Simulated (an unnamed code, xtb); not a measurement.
One start relaxed at several levels (xtb for GFN2-xTB, else the unnamed code in def2-TZVP with def2 ECPs; the unnamed code runs restricted): [ZrF3]+ (intended: SMILES [F][Zr+]([F])[F]), every atom displaced at random, sigma 0.20 A.

```xyz
4

Zr    -0.1987     0.2128     0.3370
F     -0.1806     1.0347    -1.3897
F      1.3403     0.3381     1.3213
F     -0.9609    -1.5857    -0.2686
```
Charge +1, spin multiplicity 1.

Bonds are judged by distance (1.2 times the sum of covalent radii, 1.32 for bridging hydrogen, 1.5 where pieces are held stiffly; atoms across a flat four-ring of two O, N, S or halogen bridges, and doubly bridged s-block atoms, are not joined).

```json
[
 {"level": "GFN2-xTB", "first stationary point": "minimum", "lowering from it (kcal/mol)": "0.0", "final structure": "same bonds", "point group": "C3v", "F–Zr bonds (Å)": "1.835", "lowest mode (cm⁻¹)": "112", "rough cost (core-s, shared machine)": "-"},
 {"level": "PBE", "first stationary point": "minimum", "lowering from it (kcal/mol)": "0.0", "final structure": "same bonds", "point group": "C3v", "F–Zr bonds (Å)": "1.851", "lowest mode (cm⁻¹)": "143", "rough cost (core-s, shared machine)": "70"},
 {"level": "PBE0", "first stationary point": "minimum", "lowering from it (kcal/mol)": "0.0", "final structure": "same bonds", "point group": "C3v", "F–Zr bonds (Å)": "1.836", "lowest mode (cm⁻¹)": "138", "rough cost (core-s, shared machine)": "100"}
]
```
